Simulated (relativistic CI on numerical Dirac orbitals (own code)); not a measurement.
# Hyperfine structure of Pa⁶⁷⁺, mass number 231

Computed by Dirac-Coulomb-Breit CI, KLI orbitals optimised for each configuration, model QED (radiative potential, 1s self-energy scaled to tabulated hydrogen-like ionisation energies), unscaled Slater integrals (own radial code, finite nucleus).

Configurations in the expansion (outside the closed core [Ne]): 3s2.3p6.3d6, 3s2.3p5.3d7, 3s2.3p4.3d8, 3s.3p6.3d7, 3p6.3d8, 3s.3p5.3d8, 3s2.3p6.3d5.4s, 3s2.3p6.3d5.4p, 3s2.3p4.3d7.4s, 3s2.3p6.3d5.4d, 3s2.3p5.3d6.4s, 3s2.3p6.3d5.4f, 3s2.3p6.3d4.4s2, 3s.3p6.3d6.4s, 3p6.3d7.4s, 3s2.3p6.3d5.5s. Levels of other configurations are missing.

Nuclear spin I = 3/2, μ = 1.99 μN, Q = -1.72 b (tables of Stone and Pyykkö). The electronic factors are computed for point nuclear moments, without core polarisation or the Bohr-Weisskopf and QED corrections.

```json
{"Level": "3s2.3p6.3d6 5D_3", "E (eV)": "178.704", "A (GHz)": "74.46", "B (GHz)": "2.31"}
{"Level": "3s2.3p6.3d6 3H_6", "E (eV)": "188.129", "A (GHz)": "156.7", "B (GHz)": "266"}
{"Level": "3s2.3p6.3d6 3G_5", "E (eV)": "188.725", "A (GHz)": "139.8", "B (GHz)": "-135"}
{"Level": "3s2.3p6.3d6 3P_1", "E (eV)": "222.070", "A (GHz)": "61.86", "B (GHz)": "-182"}
```

Levels with J = 0, under 50 % of one LS term, or S terms without an open s electron are left out. Small factors come from cancelling terms and can be off by tens of per cent or more.

At this charge energies of transitions that change n are usually good to better than 1 %, and those within a shell (Δn = 0) to a few per cent.

(1) Give the hyperfine levels of 3s2.3p6.3d6 5D_3 relative to its centre of gravity.

Answers

(1) With K = F(F + 1) − I(I + 1) − J(J + 1), E = AK/2 + B[¾K(K + 1) − I(I + 1)J(J + 1)]/[2I(2I − 1)J(2J − 1)]: F = 3/2: -445.4, F = 5/2: -260.9, F = 7/2: -1.154, F = 9/2: 335.6 GHz.

LS names give the leading component of a level, which can be under half, so a name can repeat, a term be missing and a line seem to break the LS rules.

Run time: the calculation behind this needed 1.1 s on one thread (processor not recorded).
